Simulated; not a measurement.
Reactions of methyl acrylate.

Program: an electronic-structure code. Geometries: PBE0-D4/def2-TZVP. ΔE: electronic, gas phase. CCSD(T)/CBS adds triple-zeta CCSD(T) − MP2 to the extrapolated MP2 energy (def2 sets, frozen cores). This one scheme is used for every species, atoms too. DFT in def2-TZVPP. B3LYP here is the variant with VWN-RPA as its local correlation; programs differ in this. No spin–orbit coupling; open shells (•) take unrestricted orbitals. Spin–orbit coupling would lower the free atoms: a little for C, O. Bonds to Ge are less sure, by a few kJ/mol each and by 10 to 20 or more in all where they break to atoms, as the def2 sets lack core-valence functions. Scalar relativity is left out up to krypton. Each species was taken in one conformer, which may not be the lowest.

| reaction | B3LYP-D4 (kJ/mol) | r2SCAN-D4 (kJ/mol) | HF/CBS(def2) (kJ/mol) |
| --- | --- | --- | --- |
| methyl acrylate → `O=C1CCCO1` | -60 | -74 | -59 |
| methyl acrylate + `N[CH2][GeH3]` → `CN[CH2][GeH3]` + `C=CC(=O)O` | -13 | -14 | -11 |
| methyl acrylate + `OB(O)Cl` → `C=COB(O)Cl` + `COC=O` | 59 | 64 | 60 |
| methyl acrylate → `C=C(O)CC=O` | 47 | 48 | 53 |
| methyl acrylate → 4 C• + 6 H• + 2 O• | 5172 | 5197 | 3696 |
| methyl acrylate + `C#CCO` → `C#CCOC(=O)OC` + ethylene | -5 | -7 | -16 |
| methyl acrylate → methacrylic acid | -48 | -53 | -40 |
| methyl acrylate + `CCCCO` → `C=CC(=O)OCCCC` + CH₃OH | 1 | 3 | 9 |
| methyl acrylate → `COC1C=CO1` | 202 | 195 | 220 |
| methyl acrylate → `C#COC(C)O` | 202 | 205 | 204 |

Q: Give the CCSD(T)/CBS values in the same order. (An estimate is asked.)

A: Computed: -71, -16, 66, 42, 5160, -3, -53, 1, 188, 190 kJ/mol.

Largest T1 diagnostic: 0.015, for `COC=O`.

Wall-clock times of runs on species here (6 to 21 atoms): PBE0-D4/def2-TZVPP single point (18 runs), 0.5 to 10 s each on 2 to 5 threads, plus one NVIDIA H100 GPU for 2 of the runs; PBE0-D4/def2-TZVP vibrational analysis (12 runs), 12 s to 6.3 min each on 2 to 4 threads. They ran on various AMD EPYC, Arm Neoverse and Intel Xeon processors (where recorded). Some hosts and some GPUs were shared with other jobs. The program was a development build.
